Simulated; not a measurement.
Q: Numerical settings for the nobelium ion No+, [Rn] 5f14 7s1. Calculated with a radial shooting solver on a logarithmic mesh with Libxc functionals: Dirac Kohn-Sham, LDA (Slater exchange, Perdew-Wang correlation), spin-unpolarised, spherical densities, point nucleus. The defaults (mesh step 0.008 in ln r, mesh end at 40 bohr or more with all orbitals vanishing there, Anderson mixing 0.5 over 9 steps, residual threshold near 1e-9 with the energy settled to 1e-9 hartree or 1e-11 of itself, here a cap of 62 iterations) give E = -36793.870 hartree and 7s1/2 at -10.134 eV in 16 iterations. Run on one thread of a shared host, so times are rough (Arm Neoverse N1): 0.3 s of CPU time, 0.3 s wall, 16 iterations on 2686 mesh points. One setting is changed at a time: mesh step in ln r 0.005; mesh step in ln r 0.12; mesh step in ln r 0.03; mesh end (bohr) 3; mesh end (bohr) 2; residual threshold 1e-05; residual threshold 0.1; mixing 0.05; linear mixing, mixing 0.2; linear mixing, mixing 1; mixing history 3; iteration cap 8. Which runs fail to converge, and which converge to a wrong energy?

A: Not converged within the cap: mesh step in ln r 0.12; linear mixing, mixing 0.2; linear mixing, mixing 1; iteration cap 8. Settled on a wrong energy, with an occupied level pushed above zero by the early mesh end: mesh end (bohr) 3 (+1.73 hartree); mesh end (bohr) 2 (+15.7 hartree). Apart from these: no run marked as converged misses the energy by more than 1 mhartree.
